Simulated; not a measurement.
Start from `[TeH]C1=NC1` and change one atom or group to get `[SiH3]C1=NC1`.

PBE0-D4/def2-TZVP geometries, multiplicity 1.

Elements past krypton have def2 core potentials.

```
                                          property  `[TeH]C1=NC1`
             LUMO energy (ωB97M-V/def2-TZVPP) / eV           0.59
  size of the dipole moment (B3LYP/def2-TZVPP) / D           2.58
             HOMO–LUMO gap (B3LYP/def2-TZVPP) / eV           5.16
                LUMO energy (PBE0/def2-TZVPP) / eV          -1.27
               HOMO–LUMO gap (PBE/def2-TZVPP) / eV           3.78
size of the dipole moment (ωB97M-V/def2-TZVPP) / D           2.59
```

Task: Give the same properties after the change, and the shifts. (Estimate.)

Result: The calculation gave: 
```
                                          property  `[SiH3]C1=NC1`  shift
             LUMO energy (ωB97M-V/def2-TZVPP) / eV            1.10   0.51
  size of the dipole moment (B3LYP/def2-TZVPP) / D            2.12  -0.46
             HOMO–LUMO gap (B3LYP/def2-TZVPP) / eV            6.07   0.91
                LUMO energy (PBE0/def2-TZVPP) / eV           -1.13   0.14
               HOMO–LUMO gap (PBE/def2-TZVPP) / eV            4.15   0.37
size of the dipole moment (ωB97M-V/def2-TZVPP) / D            2.13  -0.46
```

With PBE0 the HOMO falls by 0.78 eV and the LUMO rises by 0.14 eV, so the gap widens by about 0.92 eV. PBE moves the HOMO by -0.50 eV and ωB97M-V by -0.99 eV. The zero-point energy changes by 47.8 kJ/mol with +6 modes. Dipoles are sizes alone; their direction can turn.

B3LYP here is the variant with VWN-RPA as its local correlation; programs differ in this.

Spin–orbit coupling is left out; it splits and shifts lone-pair levels of the heavy atoms by tenths of an eV.

Positive LUMOs are unbound, so they and the gaps depend on the basis.

Wall-clock times of runs on species here (7 to 9 atoms): PBE0-D4/def2-TZVPP single point (2 runs), 1.7 to 2.3 s each; B97M-V/def2-TZVPP single point (2 runs), 4.2 to 7 s each; wB97M-V/def2-TZVPP single point (2 runs), 6 to 9 s each; PBE0-D4/def2-TZVP relaxation (2 runs), 11 to 23 s each; PBE0-D4/def2-TZVP vibrational analysis (2 runs), 68 to 93 s each. They ran on 2 threads of Intel Xeon 6975P-C or Intel Xeon at 2.6 GHz. The hosts were shared, and the program was a development build.
